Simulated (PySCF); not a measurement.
CH$_{3}$Se, charge -1, singlet, at a GFN2-xTB geometry (a state made from the parent by changing its charge); B3LYP/6-31G* (PySCF).

The PySCF input:
```python
from pyscf import gto, scf, dft

mol = gto.M(
    atom='''
C    -1.51229623    0.01795864   -0.02121827
Se    0.43130455   -0.00512178    0.00605142
H    -1.85964116   -0.61033963   -0.83832476
H    -1.84943331    1.04165976   -0.16765882
H    -1.88150295   -0.36493157    0.92754498
''',
    basis='6-31g*',
    charge=-1,
    verbose=4,
)

mf = dft.RKS(mol)
mf.xc = 'b3lyp'
mf.diis = False
mf.max_cycle = 100
mf.kernel()
```

Output, abridged:

```
PySCF version 2.14.0

[INPUT] verbose = 4
[INPUT] num. atoms = 5
[INPUT] num. electrons = 44
[INPUT] charge = -1
[INPUT] spin (= nelec alpha-beta = 2S) = 0
[INPUT] symmetry False subgroup None
[INPUT] Mole.unit = angstrom
[INPUT] Symbol           X                Y                Z      unit          X                Y                Z       unit  Magmom
[...]
nuclear repulsion = 86.6380898063393
number of shells = 24
number of NR pGTOs = 134
number of NR cGTOs = 52
basis = 6-31g*
ecp = {}

******** <class 'pyscf.dft.rks.RKS'> ********
method = RKS
initial guess = minao
damping factor = 0
level_shift factor = 0
DIIS disabled
SCF conv_tol = 1e-09
SCF conv_tol_grad = None
SCF max_cycles = 100
direct_scf = True
direct_scf_tol = 1e-13
XC library pyscf.dft.libxc version 7.1.2
    S. Lehtola, C. Steigemann, M. J. T. Oliveira, and M. A. L. Marques,  SoftwareX 7, 1–5 (2018)
XC functionals = b3lyp
    P. J. Stephens, F. J. Devlin, C. F. Chabalowski, and M. J. Frisch,  J. Phys. Chem. 98, 11623 (1994)
radial grids:
    Treutler-Ahlrichs [JCP 102, 346 (1995); DOI:10.1063/1.469408] (M4) radial grids

becke partition: Becke, JCP 88, 2547 (1988); DOI:10.1063/1.454033
pruning grids: <function nwchem_prune>
grids dens level: 3
symmetrized grids: False
atomic radii adjust function: <function treutler_atomic_radii_adjust>
small_rho_cutoff = 0
Set gradient conv threshold to 3.16228e-05
Initial guess from minao.
tot grids = 63968
init E= -2440.23573494649
[...]
cycle= 1 E= -2441.15140621867  delta_E= -0.916  |g|= 0.399  |ddm|= 2.05
[...]
cycle= 2 E= -2441.15891800469  delta_E= -0.00751  |g|= 0.447  |ddm|= 1.69
[...]
cycle= 3 E= -2441.15553795101  delta_E= 0.00338  |g|= 0.528  |ddm|=  1.5
[...]
cycle= 4 E= -2441.13112124686  delta_E= 0.0244  |g|= 0.657  |ddm|= 1.47
[...]
cycle= 5 E= -2441.08659166537  delta_E= 0.0445  |g|= 0.804  |ddm|= 1.55
[...]
cycle= 6 E= -2440.98463672599  delta_E= 0.102  |g|= 0.989  |ddm|= 1.78
[...]
cycle= 7 E= -2440.7402271536  delta_E= 0.244  |g|= 1.42  |ddm|= 2.19
[...]
cycle= 8 E= -2440.26697611106  delta_E= 0.473  |g|= 1.71  |ddm|= 3.01
[...]
cycle= 9 E= -2438.99695376891  delta_E= 1.27  |g|= 2.84  |ddm|=    4
[...]
cycle= 10 E= -2437.53219256876  delta_E= 1.46  |g|= 2.83  |ddm|= 6.68
[...]
cycle= 11 E= -2430.7740497074  delta_E= 6.76  |g|= 4.53  |ddm|= 7.58
[...]
cycle= 12 E= -2423.71406389252  delta_E= 7.06  |g|= 3.57  |ddm|= 15.4

WARN: HOMO -0.543614117772699 == LUMO -0.543534043993269

cycle= 13 E= -2302.35896905327  delta_E=  121  |g|= 18.1  |ddm|= 21.8
[...]
cycle= 14 E= -2329.45139881564  delta_E= -27.1  |g|= 13.5  |ddm|= 19.9
[...]
cycle= 15 E= -2053.68442090978  delta_E=  276  |g|= 12.4  |ddm|= 69.9
[...]
cycle= 16 E= -2320.21418876183  delta_E= -267  |g|= 9.32  |ddm|= 70.1
[...]
cycle= 17 E= -2053.64045773467  delta_E=  267  |g|= 12.4  |ddm|=   71
[...]
cycle= 18 E= -2320.21243635638  delta_E= -267  |g|= 9.32  |ddm|=   71
[...]
cycle= 19 E= -2053.6410501219  delta_E=  267  |g|= 12.4  |ddm|=   71
[...]
cycle= 20 E= -2320.21244841199  delta_E= -267  |g|= 9.32  |ddm|=   71
[...]
cycle= 21 E= -2053.64105265575  delta_E=  267  |g|= 12.4  |ddm|=   71
[...]
cycle= 22 E= -2320.21244846754  delta_E= -267  |g|= 9.32  |ddm|=   71
[...]
cycle= 23 E= -2053.64105266708  delta_E=  267  |g|= 12.4  |ddm|=   71
[...]
cycle= 24 E= -2320.21244846778  delta_E= -267  |g|= 9.32  |ddm|=   71
[...]
cycle= 25 E= -2053.64105266713  delta_E=  267  |g|= 12.4  |ddm|=   71
[...]
cycle= 26 E= -2320.21244846778  delta_E= -267  |g|= 9.32  |ddm|=   71
[...]
cycle= 27 E= -2053.64105266714  delta_E=  267  |g|= 12.4  |ddm|=   71
[...]
cycle= 28 E= -2320.21244846778  delta_E= -267  |g|= 9.32  |ddm|=   71
[...]
cycle= 29 E= -2053.64105266713  delta_E=  267  |g|= 12.4  |ddm|=   71
[...]
cycle= 30 E= -2320.21244846778  delta_E= -267  |g|= 9.32  |ddm|=   71
[...]
cycle= 31 E= -2053.64105266714  delta_E=  267  |g|= 12.4  |ddm|=   71
[...]
cycle= 32 E= -2320.21244846778  delta_E= -267  |g|= 9.32  |ddm|=   71
[...]
[...]
cycle= 49 E= -2053.64105266713  delta_E=  267  |g|= 12.4  |ddm|=   71
[...]
cycle= 50 E= -2320.21244846778  delta_E= -267  |g|= 9.32  |ddm|=   71
[...]
cycle= 51 E= -2053.64105266713  delta_E=  267  |g|= 12.4  |ddm|=   71
[...]
cycle= 52 E= -2320.21244846778  delta_E= -267  |g|= 9.32  |ddm|=   71
[...]
cycle= 53 E= -2053.64105266713  delta_E=  267  |g|= 12.4  |ddm|=   71
[...]
cycle= 54 E= -2320.21244846778  delta_E= -267  |g|= 9.32  |ddm|=   71
[...]
cycle= 55 E= -2053.64105266713  delta_E=  267  |g|= 12.4  |ddm|=   71
[...]
cycle= 56 E= -2320.21244846778  delta_E= -267  |g|= 9.32  |ddm|=   71
[...]
cycle= 57 E= -2053.64105266713  delta_E=  267  |g|= 12.4  |ddm|=   71
[...]
cycle= 58 E= -2320.21244846778  delta_E= -267  |g|= 9.32  |ddm|=   71
[...]
cycle= 59 E= -2053.64105266713  delta_E=  267  |g|= 12.4  |ddm|=   71
[...]
cycle= 60 E= -2320.21244846778  delta_E= -267  |g|= 9.32  |ddm|=   71
[...]
cycle= 61 E= -2053.64105266713  delta_E=  267  |g|= 12.4  |ddm|=   71
[...]
cycle= 62 E= -2320.21244846778  delta_E= -267  |g|= 9.32  |ddm|=   71
[...]
cycle= 63 E= -2053.64105266713  delta_E=  267  |g|= 12.4  |ddm|=   71
[...]
cycle= 64 E= -2320.21244846778  delta_E= -267  |g|= 9.32  |ddm|=   71
[...]
cycle= 65 E= -2053.64105266713  delta_E=  267  |g|= 12.4  |ddm|=   71
[...]
cycle= 66 E= -2320.21244846778  delta_E= -267  |g|= 9.32  |ddm|=   71
[...]
cycle= 67 E= -2053.64105266713  delta_E=  267  |g|= 12.4  |ddm|=   71
[...]
cycle= 68 E= -2320.21244846778  delta_E= -267  |g|= 9.32  |ddm|=   71
[...]
cycle= 69 E= -2053.64105266713  delta_E=  267  |g|= 12.4  |ddm|=   71
[...]
cycle= 70 E= -2320.21244846778  delta_E= -267  |g|= 9.32  |ddm|=   71
[...]
cycle= 71 E= -2053.64105266714  delta_E=  267  |g|= 12.4  |ddm|=   71
[...]
cycle= 72 E= -2320.21244846778  delta_E= -267  |g|= 9.32  |ddm|=   71
[...]
cycle= 73 E= -2053.64105266713  delta_E=  267  |g|= 12.4  |ddm|=   71
[...]
cycle= 74 E= -2320.21244846778  delta_E= -267  |g|= 9.32  |ddm|=   71
[...]
cycle= 75 E= -2053.64105266713  delta_E=  267  |g|= 12.4  |ddm|=   71
[...]
cycle= 76 E= -2320.21244846778  delta_E= -267  |g|= 9.32  |ddm|=   71
[...]
cycle= 77 E= -2053.64105266713  delta_E=  267  |g|= 12.4  |ddm|=   71
[...]
cycle= 78 E= -2320.21244846778  delta_E= -267  |g|= 9.32  |ddm|=   71
[...]
cycle= 79 E= -2053.64105266713  delta_E=  267  |g|= 12.4  |ddm|=   71
[...]
cycle= 80 E= -2320.21244846778  delta_E= -267  |g|= 9.32  |ddm|=   71
[...]
cycle= 81 E= -2053.64105266713  delta_E=  267  |g|= 12.4  |ddm|=   71
[...]
cycle= 82 E= -2320.21244846778  delta_E= -267  |g|= 9.32  |ddm|=   71
[...]
cycle= 83 E= -2053.64105266713  delta_E=  267  |g|= 12.4  |ddm|=   71
[...]
cycle= 84 E= -2320.21244846778  delta_E= -267  |g|= 9.32  |ddm|=   71
[...]
cycle= 85 E= -2053.64105266713  delta_E=  267  |g|= 12.4  |ddm|=   71
[...]
cycle= 86 E= -2320.21244846778  delta_E= -267  |g|= 9.32  |ddm|=   71
[...]
cycle= 87 E= -2053.64105266713  delta_E=  267  |g|= 12.4  |ddm|=   71
[...]
cycle= 88 E= -2320.21244846778  delta_E= -267  |g|= 9.32  |ddm|=   71
[...]
cycle= 89 E= -2053.64105266713  delta_E=  267  |g|= 12.4  |ddm|=   71
[...]
cycle= 90 E= -2320.21244846778  delta_E= -267  |g|= 9.32  |ddm|=   71
[...]
cycle= 91 E= -2053.64105266714  delta_E=  267  |g|= 12.4  |ddm|=   71
[...]
cycle= 92 E= -2320.21244846778  delta_E= -267  |g|= 9.32  |ddm|=   71
[...]
cycle= 93 E= -2053.64105266713  delta_E=  267  |g|= 12.4  |ddm|=   71
[...]
cycle= 94 E= -2320.21244846778  delta_E= -267  |g|= 9.32  |ddm|=   71
[...]
cycle= 95 E= -2053.64105266713  delta_E=  267  |g|= 12.4  |ddm|=   71
[...]
cycle= 96 E= -2320.21244846778  delta_E= -267  |g|= 9.32  |ddm|=   71
[...]
cycle= 97 E= -2053.64105266713  delta_E=  267  |g|= 12.4  |ddm|=   71
[...]
cycle= 98 E= -2320.21244846778  delta_E= -267  |g|= 9.32  |ddm|=   71
[...]
cycle= 99 E= -2053.64105266714  delta_E=  267  |g|= 12.4  |ddm|=   71
[...]
cycle= 100 E= -2320.21244846778  delta_E= -267  |g|= 9.32  |ddm|=   71
SCF not converged.
SCF energy = -2320.21244846778
```

Convergence was not reached.
